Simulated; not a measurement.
Total energies of Cu(P(NMe2)3)(SMe) (C₇H₂₁CuN₃PS) from the program at PBE0-D4/def2-SVP, gas phase (1 Eh = 27.2114 eV = 2625.5 kJ/mol). The reference geometry is relaxed at r2SCAN-D4/def2-SVP.

```
atom   x (Å)   y (Å)   z (Å)
 Cu1   1.686   0.803  -0.986
  P2   0.066  -0.236   0.006
  N3  -1.405   0.151  -0.751
  C4  -1.383   0.666  -2.108
  C5  -2.694  -0.340  -0.304
  N6   0.361  -1.906   0.094
  C7   1.351  -2.485  -0.794
  C8  -0.563  -2.852   0.688
  N9  -0.371   0.070   1.650
 C10  -0.869   1.413   1.924
 C11   0.609  -0.346   2.647
 H12  -0.365   1.015  -2.358
 H13  -1.677  -0.101  -2.852
 H14  -2.076   1.521  -2.208
 H15  -3.459   0.452  -0.407
 H16  -3.036  -1.214  -0.894
 H17  -2.641  -0.626   0.756
 H18   1.980  -3.213  -0.250
 H19   2.009  -1.689  -1.183
 H20   0.893  -3.007  -1.657
 H21  -1.214  -2.339   1.409
 H22  -0.006  -3.638   1.231
 H23  -1.197  -3.353  -0.071
 H24  -1.354   1.425   2.915
 H25  -0.059   2.172   1.932
 H26  -1.609   1.711   1.170
 H27   1.489   0.330   2.685
 H28   0.135  -0.341   3.643
 H29   0.967  -1.362   2.436
 S30   3.169   1.846  -2.129
 C31   2.854   3.586  -1.627
 H32   1.811   3.890  -1.809
 H33   3.505   4.237  -2.231
 H34   3.093   3.762  -0.566
```

```tsv
state	geometry	energy (Eh)
charge 0 singlet	reference	-2821.97148
charge 1 doublet	reference	-2821.72165
charge -1 doublet	reference	-2821.91832
```

Question: Work out the vertical ionisation energy to the doublet.

Answer: E(charge 1 doublet) − E(charge 0 singlet) = -2821.72165 − (-2821.97148) = 0.24983 Eh = 6.80 eV. For comparison, −ε of the highest occupied level is 4.77 eV at this level, 2.03 eV less.

Question: Work out the vertical electron affinity, to the doublet.

Answer: E(charge 0 singlet) − E(charge -1 doublet) = -2821.97148 − (-2821.91832) = -0.05316 Eh = -1.45 eV; negative, so the extra electron isn't bound. The basis lacks diffuse functions, which makes affinities too small.

Question: Give the fundamental gap IE − EA, the Mulliken electronegativity (IE + EA)/2 and the hardness (IE − EA)/2.

Answer: From the values in Eh: IE − EA = 0.24983 − (-0.05316) = 0.30299 Eh = 8.24 eV; (IE + EA)/2 = 2.68 eV; (IE − EA)/2 = 4.12 eV. The HOMO–LUMO gap of the same run is 4.91 eV, 3.33 eV smaller than the fundamental gap.

At PBE0-D4/def2-SVP the highest occupied level of the charge -1 doublet lies above zero (up to 2.85 eV). By energy differences it is unbound by 1.45 eV (vertical, against the charge 0 singlet, at PBE0-D4/def2-SVP) and held by the finite basis.

Time and hardware: 3 timed runs behind this (PBE0-D4/def2-SVP single point; inputs of 34 atoms) needed 15 to 43 s of wall time each, on 6 threads of Intel Xeon at 2.7 GHz. Launch command: `dft run in.yaml --threads 6 --pin off --events-out ev --progress --plain --max-ram 7833MiB`. The hosts were shared, and the program was a development build.
